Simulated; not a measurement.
The titanium ion Ti15+, 7 electrons, occupied as [He] 2s2 2p2.5 3s0.5 (fractional occupations, a model configuration).

Method: scalar-relativistic Kohn-Sham, PBE, spin-polarised, spherical densities, finite nucleus; open shells are filled with parallel spins first; Fermi nuclear charge, rms radius 3.5921 fm; computed with a radial shooting solver on a logarithmic mesh with Libxc functionals.

Energy parts (eV):
part                      energy
total                 -18749.255
kinetic                18947.405
electron-nucleus      -39893.259
Hartree                 2877.480
exchange-correlation    -680.883

Orbitals (lengths in bohr, moments of r in powers of bohr; r(90%) holds 90 % of the orbital's charge):
orbital  occ.  eigenvalue (eV)  r(90%)
1s up       1        -5561.288   0.124
1s down     1        -5549.984   0.124
2s up       1        -1096.163   0.463
2s down     1        -1075.127   0.467
2p up     2.5        -1027.219   0.424
2p down     0        -1002.765   0.428
3s up     0.5        -431.0241    1.06
3s down     0        -421.8204    1.07

The highest occupied level is 3s up at -431.02 eV. The configuration is held as typed, so some empty levels lie below it. Spin moment in Bohr magnetons: 3.

The run behind this took 0.12 s of wall time on one thread of Arm Neoverse N1. The host was shared with other jobs.
